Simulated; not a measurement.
A set of 12 reactions (ligand exchange), with CCSD(T)/CBS values in kJ/mol:

```json
{"reaction": "`[CH3][GeH2][CH](F)F` + HI → `[CH3][GeH2][I]` + `FCF`", "ΔE": "-129.9"}
{"reaction": "`[OH][Ga]([F])[F]` + `N=C=O` → `O=C=[N][Ga]([F])[F]` + H₂O", "ΔE": "-20.1"}
{"reaction": "`C[B](F)[GeH3]` + NH₃ → `CB(N)F` + GeH₄", "ΔE": "-138.0"}
{"reaction": "`[F][GeH2][SH]` + HCl → `[SH][GeH2][Cl]` + H–F", "ΔE": "-16.0"}
{"reaction": "`C[SiH2]C(F)BF` + `[OH][GeH3]` → `FB[O][GeH3]` + `C[SiH2]CF`", "ΔE": "-146.1"}
{"reaction": "`BC[SiH](N)Cl` + HBr → `N[SiH](Cl)Br` + `BC`", "ΔE": "-75.2"}
{"reaction": "`CC[SiH2]O[SiH3]` + `N[SiH3]` → `[SiH3]N[SiH2]O[SiH3]` + `CC`", "ΔE": "-83.3"}
{"reaction": "`C=C[SiH2][SiH2]O` + HCl → `C=C[SiH2]Cl` + `O[SiH3]`", "ΔE": "-106.1"}
{"reaction": "`F[SiH2][SiH]1C[SiH2]1` + `BC(=C)S` → `BC(=C)S[SiH2]F` + `C1[SiH2][SiH2]1`", "ΔE": "-53.5"}
{"reaction": "`BC([SiH3])[SiH2]F` + H₂Te → `F[SiH2][TeH]` + `BC[SiH3]`", "ΔE": "-37.4"}
{"reaction": "`C[SiH2][SiH](C)Cl` + H₂Te → `C[SiH2][TeH]` + `C[SiH2]Cl`", "ΔE": "-67.5"}
{"reaction": "`[F][InH][SiH3]` + `CNC` → `CN(C)[SiH3]` + `[F][InH2]`", "ΔE": "-7.7"}
```

Computed with an electronic-structure code on PBE0-D4/def2-TZVP structures; ΔE is electronic, products minus reactants. CBS: MP2 limit from def2 TZ/QZ plus the TZ coupled-cluster correction, frozen cores. This one scheme is used for every species. DFT in def2-TZVPP. B3LYP here is the variant with VWN-RPA as its local correlation; programs differ in this. def2 core potentials past Kr. For Br, Ga, Ge, I, In, Te outer-core shells are correlated without core-valence functions, which leaves a few kJ/mol of doubt a bond. Scalar relativity is left out up to krypton. Each species was taken in one conformer, which may not be the lowest.

Problem. Give the mean, mean absolute and largest difference (level minus CCSD(T)/CBS, kJ/mol) for: PBE-D4, PBE0-D4, ωB97X-V, B2PLYP, PBE, r2SCAN, B3LYP, SCS-MP2/def2-TZVPP, CCSD/def2-TZVPP, CCSD(T)/def2-TZVPP, HF/def2-QZVPP, MP2/def2-QZVPP, HF/CBS(def2), MP2/CBS(def2). (Estimate.)

Solution. The program gave:
```tsv
level	mean	mean absolute	largest
PBE-D4	7.8	8.6	17.8
PBE0-D4	3.3	4.6	11.3
ωB97X-V	2.2	3.5	8.5
B2PLYP	-0.7	3.6	-8.6
PBE	7.6	9.1	16.8
r2SCAN	2.2	4.1	9.7
B3LYP	1.2	5.8	10.9
SCS-MP2/def2-TZVPP	-2.8	4.5	-8.8
CCSD/def2-TZVPP	1.0	3.3	-5.6
CCSD(T)/def2-TZVPP	2.1	3.7	6.5
HF/def2-QZVPP	-10.4	12.5	-22.2
MP2/def2-QZVPP	-4.7	4.7	-9.6
HF/CBS(def2)	-10.5	12.6	-22.3
MP2/CBS(def2)	-5.5	5.5	-12.0
```

The largest T1 diagnostic in the set is 0.018, for `N=C=O` (customary mark 0.02).

CCSD(T)/CBS is a level of theory with its own doubt, and the functionals carry their triple-zeta basis error, so these figures describe this set and don't rank the functionals.

Wall-clock times of runs on species here (2 to 15 atoms): PBE-D4/def2-TZVPP single point (46 runs), 0.2 to 6 s each on 2 to 4 threads, plus one NVIDIA H100 GPU for 4 of the runs; wB97X-V/def2-TZVPP single point (46 runs), 0.4 to 12 s each on 2 to 4 threads, plus one NVIDIA H100 GPU for 4 of the runs; PBE0-D4/def2-TZVP relaxation (46 runs), 0.65 s to 4 min each on 2 to 4 threads, plus one NVIDIA H100 GPU for 4 of the runs; PBE0-D4/def2-TZVP vibrational analysis (37 runs), 0.8 s to 3.1 min each on 2 to 4 threads. They ran on various AMD EPYC, Arm Neoverse and Intel Xeon processors (where recorded). Some hosts and some GPUs were shared, and the program was a development build.
